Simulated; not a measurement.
Values are calculated unless marked as measured or tabulated.
Pu48+, configuration [Kr] 4d10.

Code: a radial shooting solver on a logarithmic mesh with Libxc functionals. Model: non-relativistic Kohn-Sham, PBE, spin-polarised, spherical densities, point nucleus; relativity is left out, which matters for an element this heavy.

Energy parts (Ry):
part                        energy
total                  -50968.6741
kinetic                 50963.1330
electron-nucleus      -112672.3597
Hartree                 11454.2239
exchange-correlation     -713.6712

Orbitals (lengths in bohr, moments of r in powers of bohr; <r^-3> diverges for s and p1/2; r(max) is where P^2 peaks):
orbital  occ.  eigenvalue (Ry)  <r^-3>   r(max)      <r^2>
1s          2        -7885.633       -  0.01068  0.0003456
2s          2        -1510.103       -  0.05776   0.005298
2p          6        -1467.240   30080  0.04469   0.003888
3s          2        -502.7749       -   0.1552    0.03113
3p          6        -482.3418    7000   0.1453    0.02833
3d         10        -444.4627    1269   0.1132    0.02136
4s          2        -228.8276       -   0.3234     0.1212
4p          6        -219.3533    2220   0.3182     0.1189
4d         10        -202.2248   387.8   0.3015     0.1113
5s          0        -130.3815       -   0.5786     0.3533
5p          0        -125.7478   924.2   0.5804     0.3568

The highest occupied level is 4d at -2751.4 eV. For comparison, the ionisation energy in NIST's Atomic Spectra Database is 2774 eV (theoretical). In exact Kohn-Sham theory the highest level is minus the ionisation energy; the functional's error, spin-orbit coupling or QED terms that a run lacks, the filling of open shells and the uncertainty of a tabulated value can all part the two. Summed over all electrons, <r^2> = 2.550 bohr^2, which gives a Langevin (diamagnetic) susceptibility term of -2.02 x 10^-6 cm^3/mol.

Time and hardware: the run behind this took 0.17 s of wall time on one thread (processor not recorded).
